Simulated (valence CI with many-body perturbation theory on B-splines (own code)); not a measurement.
## E1 line list for Mt XCVI

Method: configuration interaction combined with many-body perturbation theory (CI+MBPT): four valence electrons over a frozen Dirac-Fock core [Ne], radial functions for each j: 11 s, 11 p, 9 d, 7 f, 5 g, 2 h, 1 i, with the one-electron correlation potential Σ1, the two-electron term Σ2, the three-electron term Σ3, Breit, model QED; selected CI, second order for the rest (own B-spline code, finite nucleus).

No measured spectrum was set against this ion. As an estimate, large intervals hold to a few tenths of a per cent, small ones and those within an open d or f shell to about a per cent.

Lines 201 to 250 of 279 in falling wavelength, among levels below 6540.6 eV, chosen from the strongest by gf and those to the six lowest levels. Wavelengths and rates use the calculated energies. Electric multipoles are in the length gauge, E1 and E2 with the static RPA response of the core. Weak lines are less certain than strong ones. Lines between different terms over intervals too small for the method are left out, as are lines whose strength nearly cancels. The highest levels of a list are the least certain.

Levels are named by their leading jj configuration (3d3/2^4 stands for four electrons in 3d with j = 3/2), which in mixed levels can hold well under half, so a name can repeat and another be missing. Letters in brackets count levels of one name in rising energy.

| λ vac (Å) | Upper | Lower | A (s⁻¹) | S (a.u.) with core polarisation | S without |
| --- | --- | --- | --- | --- | --- |
| 4.131 | (3s^2 3p3/2 3d3/2) J=1 | (3s^2 3p1/2 3p3/2) J=1 | 2.09e+14 | 2.18e-02 | 2.21e-02 |
| 4.127 | (3s^2 3p3/2 3d3/2) J=2 | (3s^2 3p1/2 3p3/2) J=1 | 6.49e+13 | 1.13e-02 | 1.14e-02 |
| 4.126 | (3s^2 3p1/2 3d3/2) J=1 | (3s^2 3p1/2^2) J=0 | 2.40e+14 | 2.50e-02 | 2.53e-02 |
| 4.125 | (3s 3p1/2 3d3/2^2) J=1 [b] | (3s 3p1/2^2 3d3/2) J=1 | 1.68e+14 | 1.75e-02 | 1.76e-02 |
| 4.124 | (3s^2 3d3/2 3d5/2) J=1 | (3s^2 3p1/2 3d5/2) J=2 | 1.96e+14 | 2.04e-02 | 2.06e-02 |
| 4.115 | (3s 3p1/2 3d3/2^2) J=2 [b] | (3s 3p1/2^2 3d3/2) J=1 | 4.44e+13 | 7.64e-03 | 7.72e-03 |
| 4.107 | (3s 3p1/2 3p3/2 3d3/2) J=2 [e] | (3s 3p1/2^2 3p3/2) J=2 | 7.25e+13 | 1.24e-02 | 1.25e-02 |
| 4.095 | (3s 3p1/2 3p3/2 3d3/2) J=1 [d] | (3s 3p1/2^2 3p3/2) J=2 | 1.69e+12 | 1.72e-04 | 1.74e-04 |
| 4.071 | (3s 3p1/2 3p3/2 3d3/2) J=2 [f] | (3s^2 3p1/2 3d3/2) J=2 | 8.93e+13 | 1.49e-02 | 1.50e-02 |
| 4.065 | (3s 3p1/2 3p3/2 3d3/2) J=2 [f] | (3s 3p1/2^2 3p3/2) J=1 | 4.09e+09 | 6.78e-07 | 6.59e-07 |
| 4.021 | (3s 3p1/2 3p3/2 3d3/2) J=2 [f] | (3s 3p1/2^2 3p3/2) J=2 | 3.42e+12 | 5.49e-04 | 5.55e-04 |
| 4.010 | (3s^2 3d3/2^2) J=0 [b] | (3s 3p1/2^2 3p3/2) J=1 | 1.52e+12 | 4.85e-05 | 4.90e-05 |
| 3.689 | (3s 3p1/2 3p3/2 3d5/2) J=2 [a] | (3s^2 3p1/2 3d3/2) J=2 | 6.07e+09 | 7.52e-07 | 7.60e-07 |
| 3.684 | (3s 3p1/2 3p3/2 3d5/2) J=2 [a] | (3s 3p1/2^2 3p3/2) J=1 | 1.01e+11 | 1.24e-05 | 1.26e-05 |
| 3.673 | (3s 3p1/2 3p3/2 3d5/2) J=3 [a] | (3s^2 3p1/2 3d3/2) J=2 | 8.13e+09 | 1.39e-06 | 1.41e-06 |
| 3.655 | (3s 3p1/2 3p3/2 3d5/2) J=3 [b] | (3s^2 3p1/2 3d3/2) J=2 | 9.84e+08 | 1.66e-07 | 1.68e-07 |
| 3.648 | (3s 3p1/2 3p3/2 3d5/2) J=2 [a] | (3s 3p1/2^2 3p3/2) J=2 | 5.74e+11 | 6.87e-05 | 6.95e-05 |
| 3.648 | (3s 3p1/2 3p3/2 3d5/2) J=1 [a] | (3s^2 3p1/2 3d3/2) J=2 | 1.50e+11 | 1.08e-05 | 1.09e-05 |
| 3.643 | (3s 3p1/2 3p3/2 3d5/2) J=1 [a] | (3s 3p1/2^2 3p3/2) J=1 | 6.74e+11 | 4.83e-05 | 4.88e-05 |
| 3.639 | (3s 3p1/2 3p3/2 3d5/2) J=2 [b] | (3s^2 3p1/2 3d3/2) J=2 | 6.55e+11 | 7.78e-05 | 7.87e-05 |
| 3.634 | (3s 3p1/2 3p3/2 3d5/2) J=2 [b] | (3s 3p1/2^2 3p3/2) J=1 | 3.95e+11 | 4.68e-05 | 4.73e-05 |
| 3.632 | (3s 3p1/2 3p3/2 3d5/2) J=3 [a] | (3s 3p1/2^2 3p3/2) J=2 | 2.34e+11 | 3.87e-05 | 3.92e-05 |
| 3.631 | (3s 3p1/2 3p3/2 3d5/2) J=3 [c] | (3s^2 3p1/2 3d3/2) J=2 | 4.61e+10 | 7.62e-06 | 7.71e-06 |
| 3.623 | (3s 3p1/2 3p3/2 3d5/2) J=1 [b] | (3s^2 3p1/2 3d3/2) J=2 | 4.81e+09 | 3.39e-07 | 3.44e-07 |
| 3.618 | (3s^2 3p3/2 3d5/2) J=2 | (3s^2 3p1/2 3p3/2) J=2 | 2.75e+11 | 3.22e-05 | 3.25e-05 |
| 3.618 | (3s 3p1/2 3p3/2 3d5/2) J=1 [b] | (3s 3p1/2^2 3p3/2) J=1 | 1.58e+11 | 1.11e-05 | 1.12e-05 |
| 3.615 | (3s 3p1/2 3p3/2 3d5/2) J=3 [b] | (3s 3p1/2^2 3p3/2) J=2 | 1.76e+09 | 2.86e-07 | 2.91e-07 |
| 3.608 | (3s 3p1/2 3p3/2 3d5/2) J=1 [a] | (3s 3p1/2^2 3p3/2) J=2 | 1.09e+10 | 7.58e-07 | 7.69e-07 |
| 3.605 | (3s^2 3p3/2 3d5/2) J=2 | (3s^2 3p1/2 3p3/2) J=1 | 7.06e+09 | 8.16e-07 | 8.26e-07 |
| 3.603 | (3s 3p1/2 3p3/2 3d5/2) J=2 [c] | (3s^2 3p1/2 3d3/2) J=2 | 2.72e+10 | 3.14e-06 | 3.17e-06 |
| 3.600 | (3s 3p1/2 3p3/2 3d5/2) J=3 [d] | (3s^2 3p1/2 3d3/2) J=2 | 9.22e+08 | 1.49e-07 | 1.49e-07 |
| 3.599 | (3s 3p1/2 3p3/2 3d5/2) J=2 [b] | (3s 3p1/2^2 3p3/2) J=2 | 6.18e+11 | 7.12e-05 | 7.19e-05 |
| 3.599 | (3s 3p1/2 3p3/2 3d5/2) J=1 [c] | (3s^2 3p1/2 3d3/2) J=2 | 4.53e+10 | 3.12e-06 | 3.15e-06 |
| 3.599 | (3s 3p1/2 3p3/2 3d5/2) J=2 [c] | (3s 3p1/2^2 3p3/2) J=1 | 2.28e+11 | 2.63e-05 | 2.65e-05 |
| 3.594 | (3s 3p1/2 3p3/2 3d5/2) J=1 [c] | (3s 3p1/2^2 3p3/2) J=1 | 6.65e+10 | 4.57e-06 | 4.62e-06 |
| 3.591 | (3s 3p1/2 3p3/2 3d5/2) J=3 [c] | (3s 3p1/2^2 3p3/2) J=2 | 9.95e+11 | 1.59e-04 | 1.61e-04 |
| 3.591 | (3s 3p1/2 3p3/2 3d5/2) J=0 | (3s 3p1/2^2 3p3/2) J=1 | 2.54e+12 | 5.80e-05 | 5.87e-05 |
| 3.588 | (3s^2 3p3/2 3d5/2) J=3 | (3s^2 3p1/2 3p3/2) J=2 | 9.15e+09 | 1.46e-06 | 1.47e-06 |
| 3.583 | (3s 3p1/2 3p3/2 3d5/2) J=1 [b] | (3s 3p1/2^2 3p3/2) J=2 | 4.43e+11 | 3.02e-05 | 3.05e-05 |
| 3.580 | (3s 3p1/2 3p3/2 3d5/2) J=2 [d] | (3s^2 3p1/2 3d3/2) J=2 | 1.43e+10 | 1.62e-06 | 1.64e-06 |
| 3.576 | (3s 3p1/2 3p3/2 3d5/2) J=2 [d] | (3s 3p1/2^2 3p3/2) J=1 | 2.15e+11 | 2.42e-05 | 2.45e-05 |
| 3.567 | (3s^2 3p3/2 3d5/2) J=1 | (3s^2 3p1/2 3p3/2) J=2 | 4.21e+11 | 2.83e-05 | 2.86e-05 |
| 3.564 | (3s 3p1/2 3p3/2 3d5/2) J=2 [c] | (3s 3p1/2^2 3p3/2) J=2 | 8.18e+10 | 9.14e-06 | 9.25e-06 |
| 3.561 | (3s 3p1/2 3p3/2 3d5/2) J=3 [d] | (3s 3p1/2^2 3p3/2) J=2 | 2.58e+10 | 4.03e-06 | 4.07e-06 |
| 3.560 | (3s 3p1/2 3p3/2 3d5/2) J=1 [c] | (3s 3p1/2^2 3p3/2) J=2 | 1.16e+10 | 7.77e-07 | 7.82e-07 |
| 3.554 | (3s^2 3p3/2 3d5/2) J=1 | (3s^2 3p1/2 3p3/2) J=1 | 2.32e+10 | 1.54e-06 | 1.56e-06 |
| 3.542 | (3s^2 3d3/2 3d5/2) J=3 | (3s^2 3p1/2 3d3/2) J=2 | 1.93e+07 | 2.96e-09 | 3.21e-09 |
| 3.541 | (3s 3p1/2 3p3/2 3d5/2) J=2 [d] | (3s 3p1/2^2 3p3/2) J=2 | 3.84e+11 | 4.20e-05 | 4.25e-05 |
| 3.528 | (3s^2 3d3/2 3d5/2) J=2 | (3s^2 3p1/2 3d3/2) J=2 | 5.87e+10 | 6.36e-06 | 6.44e-06 |
| 3.524 | (3s^2 3d3/2 3d5/2) J=2 | (3s 3p1/2^2 3p3/2) J=1 | 3.89e+10 | 4.20e-06 | 4.25e-06 |

The run behind this needed 3.5 min (wall time) on one thread of Arm Neoverse V1. The host was shared with other jobs, which can slow a run.
